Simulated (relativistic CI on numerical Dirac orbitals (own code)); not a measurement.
**Slater and spin-orbit integrals, Fr XVII**

Calculated at this level of theory: Dirac-Coulomb-Breit CI, separate exchange-only KLI orbitals for each configuration, QED by a radiative potential, unscaled Slater integrals (own radial code, finite nucleus).

Slater integrals F^k, G^k are unscaled and averaged over j, outside the closed core [Kr] 4d10 4f14; ζ comes from projecting the Hamiltonian with its Breit term on Σ l·s of the shell.

- 5s2 5p6 5d3: F^2(5d,5d) = 116970, F^4(5d,5d) = 80552, ζ(5d) = 21040 cm⁻¹; <r>(5d) = 0.903, <r^2>(5d) = 0.915 (bohr units).
- 5s2 5p6 5d2 5f: F^2(5d,5d) = 117040, F^4(5d,5d) = 80580, ζ(5d) = 21250, F^2(5d,5f) = 101620, F^4(5d,5f) = 68296, G^1(5d,5f) = 124170, G^3(5d,5f) = 78756, G^5(5d,5f) = 57120, ζ(5f) = 2412.8 cm⁻¹; <r>(5d) = 0.9018, <r^2>(5d) = 0.9129, <r>(5f) = 1.077, <r^2>(5f) = 1.314 (bohr units).
- 5s2 5p5 5d4: ζ(5p) = 217500, F^2(5d,5d) = 117120, F^4(5d,5d) = 80652, F^2(5p,5d) = 122030, G^1(5p,5d) = 151030, G^3(5p,5d) = 96184, ζ(5d) = 21221 cm⁻¹; <r>(5p) = 0.7953, <r^2>(5p) = 0.7075, <r>(5d) = 0.9015, <r^2>(5d) = 0.9122 (bohr units).

**Question.** Give the Racah parameters of the d shell in 5s2 5p6 5d3.

**Answer.** B = F²/49 − 5F⁴/441 = 1474 cm⁻¹ and C = 35F⁴/441 = 6393 cm⁻¹.

In this model ζ of a weakly bound d, f or g electron outside closed shells comes out too small, for d by up to a factor of two or three and at times with the wrong sign; that of an outer p electron is too small as well.

Averages of the first 10 configurations, taken without configuration mixing, which lowers the lowest level and can move excited configurations by several eV; other configurations of the list can lie among them:

```json
{"Configuration": "5s2 5p6 5d3", "Parity": "even", "States": "120", "Average energy above the lowest level (eV)": "13.6"}
{"Configuration": "5s2 5p6 5d2 5f", "Parity": "odd", "States": "630", "Average energy above the lowest level (eV)": "115.0"}
{"Configuration": "5s2 5p5 5d4", "Parity": "odd", "States": "1260", "Average energy above the lowest level (eV)": "116.7"}
{"Configuration": "5s2 5p6 5d2 6s", "Parity": "even", "States": "90", "Average energy above the lowest level (eV)": "91.4"}
{"Configuration": "5s2 5p6 5d2 5g", "Parity": "even", "States": "810", "Average energy above the lowest level (eV)": "191.8"}
{"Configuration": "5s2 5p6 5d2 6p", "Parity": "odd", "States": "270", "Average energy above the lowest level (eV)": "123.0"}
{"Configuration": "5s 5p6 5d4", "Parity": "even", "States": "420", "Average energy above the lowest level (eV)": "203.7"}
{"Configuration": "5s2 5p6 5d 5f 6s", "Parity": "odd", "States": "280", "Average energy above the lowest level (eV)": "194.4"}
{"Configuration": "5s2 5p6 5d 6s 6p", "Parity": "odd", "States": "120", "Average energy above the lowest level (eV)": "202.4"}
{"Configuration": "5s2 5p6 5d2 6d", "Parity": "even", "States": "450", "Average energy above the lowest level (eV)": "163.9"}
```

The calculation behind this needed 3.4 s of wall time on one thread of Arm Neoverse V2. The host was shared, so the time is rough.
